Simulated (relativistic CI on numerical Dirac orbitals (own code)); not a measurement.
# Calculated levels, Th XLV

Calculated at this level of theory: Dirac-Coulomb-Breit CI, KLI orbitals optimised for each configuration, QED by a radiative potential, unscaled Slater integrals (own radial code, finite nucleus).

CI space (outside the closed core [Ar] 3d10): 4s2.4p6.4d10, 4s2.4p6.4d9.4f, 4s2.4p5.4d10.4f, 4s.4p6.4d10.4f, 4s2.4p6.4d9.5s, 4s2.4p6.4d9.5p, 4s2.4p6.4d9.5d, 4s2.4p5.4d10.5s, 4s2.4p6.4d9.5f, 4s2.4p5.4d10.5p, 4s2.4p6.4d9.5g, 4s2.4p6.4d9.6s, 4s2.4p5.4d10.5d, 4s.4p6.4d10.5s, 4s2.4p6.4d9.6p, 4s2.4p6.4d9.6d, 4s2.4p5.4d10.5f, 4p6.4d10.4f2, 4p6.4d9.4f3, 4p5.4d10.4f3, 4p6.4d9.4f2.5s, 4p6.4d9.4f2.5p, 4p6.4d9.4f2.5d. Double excitations out of closed p, d and f shells are left out; levels of such configurations are missing from the list, as are those of other unlisted configurations, and high levels can miss mixing partners. These lack a partner that the ground configuration has and come out too high: 4s2.4p5.4d10.5s, 4s2.4p6.4d9.5f, 4s2.4p5.4d10.5p, 4s2.4p6.4d9.5g, 4s2.4p6.4d9.6s.

| No. | Configuration | Term | J | E (Ry) | % | Next component (%) | jj configuration (%) |
| --- | --- | --- | --- | --- | --- | --- | --- |
| 1 | 4s2.4p6.4d10 | 1S | 0 | 0.0000 | 100 |  | closed (100) |
| 2 | 4s2.4p6.4d9.4f | 3P° | 0 | 19.7496 | 100 |  | 4d5/2^5 4f5/2 (100) |
| 3 | 4s2.4p6.4d9.4f | 3P° | 1 | 20.0570 | 76 | 24 3D° | 4d5/2^5 4f5/2 (92) |
| 4 | 4s2.4p6.4d9.4f | 3H° | 5 | 20.4471 | 56 | 40 1H° | 4d5/2^5 4f5/2 (100) |
| 5 | 4s2.4p6.4d9.4f | 3D° | 2 | 20.5132 | 53 | 22 3F° | 4d5/2^5 4f5/2 (95) |
| 6 | 4s2.4p6.4d9.4f | 3F° | 3 | 20.7913 | 57 | 20 3D° | 4d5/2^5 4f5/2 (96) |
| 7 | 4s2.4p6.4d9.4f | 3G° | 4 | 20.8579 | 49 | 24 1G° | 4d5/2^5 4f5/2 (99) |
| 8 | 4s2.4p6.4d9.4f | 3H° | 6 | 21.2503 | 100 |  | 4d5/2^5 4f7/2 (100) |
| 9 | 4s2.4p6.4d9.4f | 1D° | 2 | 21.3532 | 51 | 31 3P° | 4d5/2^5 4f7/2 (94) |
| 10 | 4s2.4p6.4d9.4f | 3F° | 4 | 21.7467 | 66 | 31 1G° | 4d5/2^5 4f7/2 (99) |
| 11 | 4s2.4p6.4d9.4f | 3G° | 5 | 21.9213 | 81 | 18 1H° | 4d5/2^5 4f7/2 (100) |
| 12 | 4s2.4p6.4d9.4f | 3D° | 3 | 21.9989 | 46 | 43 1F° | 4d5/2^5 4f7/2 (95) |
| 13 | 4s2.4p6.4d9.4f | 3D° | 1 | 22.5022 | 71 | 22 3P° | 4d5/2^5 4f7/2 (59) |
| 14 | 4s2.4p6.4d9.4f | 3H° | 4 | 23.8832 | 80 | 16 1G° | 4d3/2^3 4d5/2^6 4f5/2 (99) |
| 15 | 4s2.4p6.4d9.4f | 3F° | 2 | 24.0796 | 45 | 44 1D° | 4d3/2^3 4d5/2^6 4f5/2 (95) |
| 16 | 4s2.4p6.4d9.4f | 3G° | 3 | 24.5966 | 70 | 25 1F° | 4d3/2^3 4d5/2^6 4f5/2 (98) |
| 17 | 4s2.4p6.4d9.4f | 3D° | 2 | 24.7362 | 46 | 36 3P° | 4d3/2^3 4d5/2^6 4f7/2 (94) |
| 18 | 4s2.4p6.4d9.4f | 3H° | 5 | 25.0248 | 43 | 42 1H° | 4d3/2^3 4d5/2^6 4f7/2 (100) |
| 19 | 4s2.4p6.4d9.4f | 3F° | 3 | 25.3177 | 38 | 34 3D° | 4d3/2^3 4d5/2^6 4f7/2 (98) |
| 20 | 4s2.4p6.4d9.4f | 3G° | 4 | 25.4090 | 47 | 30 1G° | 4d3/2^3 4d5/2^6 4f7/2 (99) |
| 21 | 4s2.4p6.4d9.4f | 1P° | 1 | 27.6535 | 93 | 5 3D° | 4d3/2^3 4d5/2^6 4f5/2 (66) |
| 22 | 4s2.4p5.4d10.4f | 3D | 1 | 42.2254 | 100 |  | 4p3/2^3 4f5/2 (100) |
| 23 | 4s2.4p5.4d10.4f | 3D | 2 | 42.6899 | 66 | 34 3F | 4p3/2^3 4f5/2 (88) |
| 24 | 4s2.4p5.4d10.4f | 3G | 4 | 42.7092 | 56 | 40 1G | 4p3/2^3 4f5/2 (100) |
| 25 | 4s2.4p5.4d10.4f | 3F | 3 | 43.0128 | 53 | 23 3G | 4p3/2^3 4f5/2 (99) |
| 26 | 4s2.4p5.4d10.4f | 3G | 5 | 43.4856 | 100 |  | 4p3/2^3 4f7/2 (100) |
| 27 | 4s2.4p5.4d10.4f | 1F | 3 | 43.7978 | 47 | 41 3D | 4p3/2^3 4f7/2 (99) |
| 28 | 4s2.4p5.4d10.4f | 3F | 4 | 44.1333 | 70 | 26 1G | 4p3/2^3 4f7/2 (100) |
| 29 | 4s2.4p5.4d10.4f | 1D | 2 | 44.3245 | 64 | 22 3F | 4p3/2^3 4f7/2 (88) |
| 30 | 4s2.4p6.4d9.5s | 3D | 3 | 51.9520 | 100 |  | 4d5/2^5 5s (100) |

Energies count from the lowest computed level; ° marks odd parity. Filled j subshells are mostly left out of the jj labels.

The mean weight of the leading LS term, summed over parents, in these 30 levels is 67 %, and that of the leading jj configuration (from the same eigenvectors) 95 %, so jj coupling describes them better and the LS labels are nominal.

At this charge energies of transitions that change n are usually good to better than 1 %, and those within a shell (Δn = 0) to a few per cent.

LS names give the leading component of a level, which can be under half, so a name can repeat, a term be missing and a line seem to break the LS rules.

The run behind this took 4 s of wall time on one thread of Arm Neoverse V1. The host was shared, so the time is rough.
